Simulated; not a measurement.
Consider the hydrogenolysis of a C–C bond: `CC[O][InH2]` + H₂ → `C[O][InH2]` + CH₄.

Gas-phase electronic energies from the program, PBE0-D4/def2-TZVP geometries. CCSD(T)/CBS is the MP2 limit (def2-TZVPP, def2-QZVPP) plus CCSD(T) − MP2 in def2-TZVPP, frozen cores. This one scheme is used for every species. Functionals use def2-TZVPP. def2 core potentials past Kr. For In outer-core shells are correlated without core-valence functions, which leaves a few kJ/mol of doubt a bond. Each species was taken in one conformer, which may not be the lowest.

Problem. Is it downhill or uphill in electronic energy at CCSD(T)/CBS, and by how much? (Estimate.)

Solution. The calculation gave: Downhill: ΔE = -56.5 kJ/mol.

Problem. What do these levels give: PBE0-D4, ωB97M-V, r2SCAN, PBE0, r2SCANh, HF/def2-SVP, CCSD/def2-SVP, SCS-MP2/def2-TZVPP, HF/def2-QZVPP, MP2/def2-QZVPP, HF/CBS(def2), MP2/CBS(def2)? (Best estimate.)

Solution. The program gave: PBE0-D4 -59.6, ωB97M-V -59.2, r2SCAN -60.4, PBE0 -64.7, r2SCANh -61.2, HF/def2-SVP -78.4, CCSD/def2-SVP -61.6, SCS-MP2/def2-TZVPP -60.4, HF/def2-QZVPP -78.6, MP2/def2-QZVPP -54.8, HF/CBS(def2) -78.6, MP2/CBS(def2) -53.9 kJ/mol.

Largest T1 diagnostic among the species: 0.017.

In def2-TZVPP, CCSD(T) changes the Hartree–Fock value by +19.9 kJ/mol (the triples alone add +4.0 kJ/mol) and MP2 changes it by +22.6 kJ/mol. Leaving LDA and LC-ωPBE aside and taking each functional with its dispersion term where it has one, the values, not all of them listed here, spread over 13.1 kJ/mol, from B2PLYP to revPBE-D4. LDA lies +12.8 kJ/mol from PBE without D4. The D4 term adds +9.4 kJ/mol with B3LYP and +5.1 kJ/mol with PBE0; it sums over pairs of atoms, weighted by their polarisabilities, and B3LYP, whose exchange is more repulsive, gets the larger term.

B3LYP here is the variant with VWN-RPA as its local correlation; programs differ in this.

Wall-clock times of runs on species here (2 to 11 atoms): revPBE-D4/def2-TZVPP single point (4 runs), 0.1 to 2.8 s each on 2 to 4 threads; CCSD(T)/def2-QZVPP single point (2 runs), 0.15 to 4.8 s each on 2 threads; B97M-V/def2-TZVPP single point (4 runs), 0.15 to 12 s each on 2 to 4 threads; PBE0-D4/def2-TZVP vibrational analysis (4 runs), 0.15 s to 5.3 min each on 2 to 4 threads. The processor was Arm Neoverse V2 (where recorded). Some hosts were shared with other jobs. The program was a development build.
